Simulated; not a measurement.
Input:

Input:
```yaml
crystal:
  periodic: [false, false, false]
  atoms:
    - {symbol: I, position_ang: [-1.85979164, 0.09530544, 0.01461599]}
    - {symbol: C, position_ang: [-0.00420179, -1.24815986, 0.21982951]}
    - {symbol: I, position_ang: [1.86058508, 0.07601455, -0.02380418]}
    - {symbol: H, position_ang: [-0.01684171, -1.59100025, -0.83200298]}
basis:
  gaussian:
    orbitals: def2-SVPD
total_charge: -1
magnetization: {spin_polarized: false}
correlation: {method: ccsd_t, electrons: outside_noble_gas}
output: {forces: true}
```

What final total energy does it print?

-632.10453 Eh (CCSD(T)/def2-SVPD). The basis has 98 functions. The run takes very roughly 29 core-seconds.

It need not be the lowest isomer of its formula. Whether it binds its extra electron was not tested at this geometry.
